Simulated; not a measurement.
Molecular dynamics of ClH$_{3}$O$_{3}$Si

Input file:

```yaml
crystal:
  periodic: [false, false, false]
  atoms:
    - { symbol: Si, position_ang: [-0.134079, -0.126247, 0.107259] }
    - { symbol: Cl, position_ang: [0.100522, 0.077876, 2.233564] }
    - { symbol: O, position_ang: [1.313681, 0.056445, -0.730363] }
    - { symbol: H, position_ang: [1.966938, -0.63968, -0.877512] }
    - { symbol: O, position_ang: [-1.165279, 1.111135, -0.370631] }
    - { symbol: H, position_ang: [-1.015153, 1.675867, -1.140879] }
    - { symbol: O, position_ang: [-0.697166, -1.68404, -0.205253] }
    - { symbol: H, position_ang: [-1.462264, -2.119855, 0.190614] }
basis:
  gaussian: { orbitals: "6-31G" }
hamiltonian:
  xc: pbe0
  dispersion: d4
md:
  timestep: 0.5
  n_steps: 250
  ensemble: nve
  temperature: 500.0
  initial_velocities: maxwell_boltzmann
  seed: 616539
```

Command:

```bash
$ dft run input.yaml --threads 1 --pin off --max-ram 2048MiB --backend cpu --events-out ev --progress --plain --runs-dir out
```

It starts from a relaxed structure.

Output, in part (step lines, the closing report, with atoms numbered from 0):

```
md step     0: t =     0.00 fs  T =   500.0 K  F+E_penalty+E_count = -26575.93660889 eV  E_kin = 0.387780 eV  conserved = -26575.54882889 eV  (26 SCF iters)
md step     1: t =     0.50 fs  T =   494.5 K  F+E_penalty+E_count = -26575.93223069 eV  E_kin = 0.383493 eV  conserved = -26575.54873784 eV  (32 SCF iters)
md step     2: t =     1.00 fs  T =   480.3 K  F+E_penalty+E_count = -26575.92091647 eV  E_kin = 0.372471 eV  conserved = -26575.54844503 eV  (31 SCF iters)
md step     3: t =     1.50 fs  T =   463.1 K  F+E_penalty+E_count = -26575.90727735 eV  E_kin = 0.359174 eV  conserved = -26575.54810306 eV  (32 SCF iters)
md step     4: t =     2.00 fs  T =   449.6 K  F+E_penalty+E_count = -26575.89659672 eV  E_kin = 0.348669 eV  conserved = -26575.54792811 eV  (31 SCF iters)
md step     5: t =     2.50 fs  T =   443.0 K  F+E_penalty+E_count = -26575.89158464 eV  E_kin = 0.343548 eV  conserved = -26575.54803646 eV  (30 SCF iters)
md step     6: t =     3.00 fs  T =   441.4 K  F+E_penalty+E_count = -26575.89065438 eV  E_kin = 0.342311 eV  conserved = -26575.54834374 eV  (31 SCF iters)
md step     7: t =     3.50 fs  T =   439.1 K  F+E_penalty+E_count = -26575.88916056 eV  E_kin = 0.340522 eV  conserved = -26575.54863859 eV  (31 SCF iters)
[... lines left out ...]
md step   247: t =   123.50 fs  T =   257.4 K  F+E_penalty+E_count = -26575.74755910 eV  E_kin = 0.199631 eV  conserved = -26575.54792776 eV  (24 SCF iters)
md step   248: t =   124.00 fs  T =   260.9 K  F+E_penalty+E_count = -26575.75057057 eV  E_kin = 0.202316 eV  conserved = -26575.54825503 eV  (23 SCF iters)
md step   249: t =   124.50 fs  T =   265.2 K  F+E_penalty+E_count = -26575.75421334 eV  E_kin = 0.205656 eV  conserved = -26575.54855705 eV  (30 SCF iters)
md step   250: t =   125.00 fs  T =   264.5 K  F+E_penalty+E_count = -26575.75377649 eV  E_kin = 0.205108 eV  conserved = -26575.54866815 eV  (26 SCF iters)
Total energy: -26575.75380087 eV, -976.6409384890 hartree
Atom 0 at    -0.111228    -0.098918     0.083437 Å, force    -1.084099    -1.799214     1.022406 eV/Å
Atom 1 at     0.128926     0.042559     2.294537 Å, force     0.017459     0.174409    -0.940936 eV/Å
Atom 2 at     1.310502     0.133665    -0.734060 Å, force     0.727794    -0.289331    -0.175608 eV/Å
Atom 3 at     1.861870    -0.571133    -1.096327 Å, force     0.196572     0.040171    -0.000051 eV/Å
Atom 4 at    -1.180374     1.032242    -0.527826 Å, force    -0.305817     0.606027     0.357642 eV/Å
Atom 5 at    -1.027086     1.980089    -0.390833 Å, force    -0.236751     0.054774    -0.204347 eV/Å
Atom 6 at    -0.759110    -1.689755    -0.152488 Å, force     0.507253     1.096342    -0.069129 eV/Å
Atom 7 at    -1.707647    -1.894737    -0.105012 Å, force     0.177588     0.116822     0.010024 eV/Å
Dipole moment:    -0.079188     0.052303    -0.360274 e Å
```

The steps, from the saved trajectory:

| time (fs) | T (K) | potential energy less start (eV) | conserved less start (meV/atom) |
| --- | --- | --- | --- |
| 0 | 500 | 0.000 | 0.00 |
| 4 | 430 | 0.054 | 0.01 |
| 8 | 321 | 0.139 | 0.05 |
| 12 | 295 | 0.159 | 0.04 |
| 16 | 291 | 0.163 | 0.07 |
| 20 | 233 | 0.208 | 0.09 |
| 24 | 150 | 0.273 | 0.12 |
| 28 | 131 | 0.287 | 0.13 |
| 32 | 161 | 0.264 | 0.11 |
| 36 | 169 | 0.257 | 0.10 |
| 40 | 134 | 0.285 | 0.09 |
| 44 | 145 | 0.276 | 0.06 |
| 48 | 217 | 0.220 | 0.04 |
| 52 | 264 | 0.183 | 0.01 |
| 56 | 244 | 0.199 | 0.02 |
| 60 | 227 | 0.212 | 0.03 |
| 64 | 267 | 0.181 | 0.03 |
| 68 | 317 | 0.143 | 0.06 |
| 72 | 306 | 0.151 | 0.07 |
| 76 | 227 | 0.212 | 0.11 |
| 80 | 204 | 0.231 | 0.13 |
| 84 | 243 | 0.200 | 0.11 |
| 88 | 259 | 0.187 | 0.10 |
| 92 | 235 | 0.206 | 0.10 |
| 96 | 269 | 0.179 | 0.06 |
| 100 | 346 | 0.120 | 0.05 |
| 104 | 388 | 0.087 | 0.01 |
| 108 | 354 | 0.113 | 0.02 |
| 112 | 332 | 0.130 | 0.03 |
| 116 | 354 | 0.114 | 0.02 |
| 120 | 329 | 0.133 | 0.05 |
| 124 | 261 | 0.186 | 0.07 |

The run went to its last step. The conserved energy stayed within 0.14 meV per atom of its start (net change 0.02 meV per atom), so the integration is sound. A run of 0.12 ps of so small a system gives no equilibrium averages. Limits of this set-up: no polarisation functions.

The same pairs are bonded in the first frame and the last. Pairs count as bonded within 1.25 times the sum of covalent radii (0.12 Å more for H–H).

Last frame:

```xyz
8
Properties=species:S:1:pos:R:3
Si -0.111 -0.099 0.083
Cl 0.129 0.043 2.295
O 1.310 0.134 -0.734
H 1.862 -0.571 -1.096
O -1.180 1.032 -0.528
H -1.027 1.980 -0.391
O -0.759 -1.690 -0.152
H -1.708 -1.895 -0.105
```

The run took 12 min on 1 thread of Arm Neoverse V2 (shared host), peak memory 0.12 GiB.
